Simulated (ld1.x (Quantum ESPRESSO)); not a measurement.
**Pseudopotential generation for phosphorus (P): TM, PBE, scalar-relativistic.**

phosphorus (P), norm-conserving Troullier–Martins (Kleinman–Bylander form), made with ld1.x (Quantum ESPRESSO) 7.5 (PBE, scalar-relativistic). Core [Ne], reference 3s2 3p3. Waves: 3p (bound): rc 0.60 bohr; 3s (bound): rc 1.55 bohr. Local part: the s channel. Core correction: none.

All-electron outer shells of the reference configuration (PBE, scalar-relativistic, ld1.x):

| shell | level (eV) | outermost node (bohr) | outermost maximum (bohr) |
| --- | --- | --- | --- |
| 2s | -173.99 | 0.14 | 0.42 |
| 2p | -124.49 | – | 0.36 |
| 3s | -13.97 | 0.65 | 1.58 |
| 3p | -5.51 | 0.64 | 1.83 |

**Question.** Does the generator finish with these settings?

**Answer.** No. ld1.x (Quantum ESPRESSO) 7.5 stopped with "run_pseudo: Errors in PS-KS equation": the pseudo-atom solver did not find the valence states with the expected number of nodes, which is the usual sign of a ghost state. The 3p radius of 0.60 bohr lies inside the outermost node of the all-electron wave at 0.64 bohr. Before that it printed "Warning: n=2, l=1 expected 0 nodes, found 1".

Cost: the run behind this lasted 0.94 s of wall time on one thread (processor not recorded).
